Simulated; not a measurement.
`C=C(O)[SiH2]C=O` + `OB(O)[SiH2]F` → `O=C[SiH2][SiH2]F` + `C=C(O)B(O)O`  (redistribution)

Isolated molecules relaxed with PBE0-D4/def2-TZVP; ΔE leaves out vibrations. CBS: MP2 limit from def2 TZ/QZ plus the TZ coupled-cluster correction, frozen cores. Functionals use def2-TZVPP. Each species was taken in one conformer, which may not be the lowest.

`C=C(O)[SiH2]C=O`:

```xyz
12

C     1.416   -0.487    1.278
C     0.868    0.115    0.223
O     1.532    0.403   -0.930
Si   -0.937    0.622    0.163
C    -1.807   -0.352   -1.255
O    -2.903   -0.837   -1.129
H     2.460   -0.791    1.295
H     0.825   -0.691    2.161
H     2.446    0.102   -0.862
H    -1.043    2.067   -0.171
H    -1.591    0.311    1.454
H    -1.267   -0.459   -2.226
```

`OB(O)[SiH2]F`:

```xyz
9

O    -0.133    0.923    1.563
B     0.080    0.692    0.234
O     0.430    1.738   -0.551
Si   -0.062   -1.153   -0.617
F    -0.742   -1.071   -2.069
H    -0.416    0.155    2.063
H     0.478    2.569   -0.064
H     1.270   -1.796   -0.777
H    -0.903   -2.058    0.219
```

`O=C[SiH2][SiH2]F`:

Cartesian coordinates in Å:
```
O -0.482 1.059 1.885
C -0.035 -0.062 1.852
Si 0.356 -0.896 0.157
Si -0.250 0.733 -1.419
F 0.023 0.164 -2.898
H 0.150 -0.604 2.809
H -0.434 -2.155 0.054
H 1.801 -1.254 0.126
H 0.565 1.961 -1.249
H -1.694 1.055 -1.316
```

`C=C(O)B(O)O`:

Z-matrix (Å, degrees):
```
C
C 1 1.331
H 1 1.081 2 119.3
H 1 1.087 2 122.8 3 180.0
O 2 1.371 1 123.9 3 -180.0
B 2 1.571 1 124.4 3 0.0
H 5 0.962 2 109.9 1 -0.0
O 6 1.361 2 120.2 1 180.0
O 6 1.358 2 119.6 1 -0.0
H 8 0.962 6 111.1 2 0.0
H 9 0.961 6 112.0 2 180.0
```

```tsv
level	ΔE (kcal/mol)	difference from CCSD(T)/CBS
PBE-D4	-12.5	0.2
r2SCAN-D4	-13.2	-0.5
PBE0-D4	-13.3	-0.6
ωB97M-V	-12.4	0.3
B2PLYP	-12.1	0.6
HF/def2-TZVPP	-12.8	-0.1
SCS-MP2/def2-TZVPP	-11.7	1.0
MP2/def2-QZVPP	-12.0	0.7
SCS-MP2/def2-QZVPP	-11.7	1.0
CCSD/CBS(def2)	-12.8	-0.1
CCSD(T)/CBS	-12.7	0
```

Largest T1 diagnostic among the species: 0.015.

From PBE to PBE0 (25 % exact exchange), in def2-TZVPP and without D4, ΔE moves by −0.8 kcal/mol.

CCSD(T)/CBS has its own doubt, a few kJ/mol and more with outer-core shells, so smaller differences from it don't rank the levels.

Wall-clock times of runs on species here (9 to 12 atoms): PBE-D4/def2-TZVPP single point (4 runs), 2 to 3.6 s each; r2SCAN-D4/def2-TZVPP single point (4 runs), 3.6 to 5.5 s each; B97M-V/def2-TZVPP single point (3 runs), 6.5 to 11 s each; MP2/def2-QZVPP single point (4 runs), 18 to 31 s each; PBE0-D4/def2-TZVP relaxation (4 runs), 17 s to 1.8 min each; CCSD(T)/def2-TZVPP single point (4 runs), 1.9 to 4.9 min each. They ran on 2 to 4 threads of various Arm Neoverse and Intel Xeon processors (where recorded). Some hosts were shared, so the times are rough. The program was a development build.
